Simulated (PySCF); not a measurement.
# Substituent chemical shifts

Parent skeleton `[CH3:1][CH2:2][CH2:3][SiH2:4][SiH2:5][SiH2:6][F:7]`; one hydrogen on atom 2 is replaced by X. Hydrogens on one atom are averaged.

All values are calculated (PySCF 2.14.0 with density-fitted response routines): structure optimised with GFN2-xTB, GIAO PBE0/pcSseg-1 shieldings. No solvent, one conformer, fast rotation and ring inversion assumed for equivalent nuclei, no relativistic terms.

References, each an isolated molecule treated in the same way: TMS for $^{13}$C (σ = 186.93 ppm) and $^{29}$Si (σ = 349.16 ppm) and $^{1}$H (σ = 31.72 ppm); $^{19}$F (σ = 170.95 ppm) against CFCl3.

Parent (X = H): C1 17.8, C2 23.6, C3 14.3, Si4 -72.2, Si5 -135.5, Si6 13.5, F7 -261.1, H(C1) 0.99, H(C2) 1.69 ppm. Effects are Δδ = δ(X) − δ(H), positive for deshielding.

Known members:
```json
{"X": "CH3", "C1": "+9.7", "C2": "+8.1", "C3": "+9.3", "Si4": "-0.6", "Si5": "+2.8", "Si6": "+4.2", "F7": "-0.4", "H(C1)": "+0.07", "H(C2)": "-0.17"}
{"X": "SH", "C1": "+16.8", "C2": "+20.3", "C3": "+14.3", "Si4": "-1.4", "Si5": "+1.6", "Si6": "+4.5", "F7": "+2.5", "H(C1)": "+0.57", "H(C2)": "+0.85"}
{"X": "ethynyl", "C1": "+11.3", "C2": "+4.6", "C3": "+7.4", "Si4": "+1.1", "Si5": "+2.5", "Si6": "+4.0", "F7": "-1.0", "H(C1)": "+0.42", "H(C2)": "+0.78"}
{"X": "CN", "C1": "+8.5", "C2": "+1.6", "C3": "+6.2", "Si4": "-0.2", "Si5": "+7.7", "Si6": "+0.7", "F7": "+2.0", "H(C1)": "+0.51", "H(C2)": "+0.69"}
```

Four more derivatives gave (Δδ, ppm):
| compound | C1 | C2 | C3 | Si4 | Si5 | Si6 | F7 | H(C1) | H(C2) |
| --- | --- | --- | --- | --- | --- | --- | --- | --- | --- |
| 1 | +15.2 | +25.4 | +6.6 | -1.2 | -2.2 | +3.8 | +1.3 | +0.25 | +0.95 |
| 2 | +14.1 | +43.6 | +10.9 | -0.2 | +12.8 | +7.9 | -1.3 | +0.67 | +2.54 |
| 3 | +9.2 | +72.1 | +8.7 | -2.8 | +8.8 | +6.9 | +1.4 | +0.55 | +3.26 |
| 4 | +11.1 | +50.0 | +5.9 | -6.9 | +12.2 | -26.5 | +39.6 | +0.24 | +2.34 |

Problem. Their substituents are Cl, F, NH2, OH. Which is which?

Solution. 1: X = NH2 (C[C@H](N)C[SiH2][SiH2][SiH2]F); 2: X = Cl (C[C@@H](Cl)C[SiH2][SiH2][SiH2]F); 3: X = F (C[C@H](F)C[SiH2][SiH2][SiH2]F); 4: X = OH (C[C@@H](O)C[SiH2][SiH2][SiH2]F).

Unscaled 19F shifts against computed CFCl3 carry errors that often reach 10 to 50 ppm.

Cost: 9 timed runs behind this (PBE0/pcSseg-1 NMR shielding; inputs of 20 to 23 atoms) needed 51 s to 2 min of wall time each (median 81 s), on one thread of Arm Neoverse N1 or Arm Neoverse V2. The hosts were shared with other jobs.
